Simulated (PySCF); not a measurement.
C2H8GeO (SMILES C[O][GeH2][CH3]), singlet, at a GFN2-xTB geometry.

PySCF was given this input:
```python
from pyscf import gto, scf

mol = gto.M(
    atom='''
Ge    0.28157657   -0.11545233    0.46955399
C     1.99295686    0.43193490   -0.30728306
O    -0.84400180    0.15845633   -0.86214654
C    -2.23054796   -0.08181709   -0.82344328
H     0.19277661   -1.57356054    0.87801629
H    -0.17973401    0.70220299    1.66095600
H     2.80586190    0.32019186    0.40428706
H     2.21178312   -0.17303473   -1.18308914
H     1.94246033    1.47232772   -0.61702875
H    -2.45150063   -1.13451886   -0.62804142
H    -2.63165053    0.18906470   -1.80165126
H    -2.72288593    0.52344396   -0.05764607
''',
    basis='sto-3g',
    verbose=4,
    max_memory=1800,
)

mf = scf.RHF(mol)
mf = mf.density_fit(auxbasis='def2-universal-jkfit')
mf.kernel()
```

**Question.** What does this run give for the HOMO energy, total energy, nuclear repulsion energy, Mulliken (on the basis functions themselves) charges in atom order, HOMO-LUMO gap?

**Answer.** 
The HOMO energy comes out as -8.28 eV and the total energy comes out as -2205.0967 Eh. The nuclear repulsion energy is 297.0640 Eh, the Mulliken (on the basis functions themselves) charges in atom order is Ge1 0.80, C2 -0.35, O3 -0.43, C4 -0.06, H5 -0.15, H6 -0.15, H7 0.06, H8 0.06, H9 0.06, H10 0.04, H11 0.06, H12 0.04 and the HOMO-LUMO gap is 20.13 eV.
